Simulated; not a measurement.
Results of a calculation; reference values are marked as such.
Species: O I. Configuration: [He] 2s1 2p4 3p1 (not the ground configuration).

Code: a radial shooting solver on a logarithmic mesh with Libxc functionals. Model: scalar-relativistic Kohn-Sham, LDA (Slater exchange, Perdew-Zunger correlation), spin-polarised, spherical densities, finite nucleus; open shells are filled with parallel spins first; Fermi nuclear charge, rms radius 2.6991 fm.

Energy parts (hartree):
total: -73.63201
kinetic: 73.42995
electron-nucleus: -172.74084
Hartree: 33.22021
exchange-correlation: -7.54132

Orbitals (lengths in bohr, moments of r in powers of bohr):
orbital,occ.,eigenvalue (hartree),<r^2>,<r^4>
1s up,1,-19.29007,0.05450,0.007792
1s down,1,-19.19370,0.05414,0.007667
2s up,1,-1.33550,1.400,3.707
2s down,0,-1.12341,1.534,4.592
2p up,3,-0.78793,1.520,5.352
2p down,1,-0.58303,1.834,8.233
3s up,0,-0.11896,24.43,1009
3s down,0,-0.08372,28.98,1482
3p up,1,-0.05854,42.56,3069
3p down,0,-0.03151,61.81,6827
3d up,0,-0.00616,125.5,30650

The highest occupied level is 3p up at -1.593 eV. The configuration is held as typed, so some empty levels lie below it. The spin density at the nucleus is 8.863 e/bohr^3 (1s -0.430, 2s 9.293). Spin moment in Bohr magnetons: 4. The density falls to 0.001 e/bohr^3 at r = 3.57 bohr. Summed over all electrons, <r^2> = 50.47 bohr^2, which gives a Langevin (diamagnetic) susceptibility term of -40 x 10^-6 cm^3/mol.

Run time: the run behind this took 0.08 s on one thread (processor not recorded).
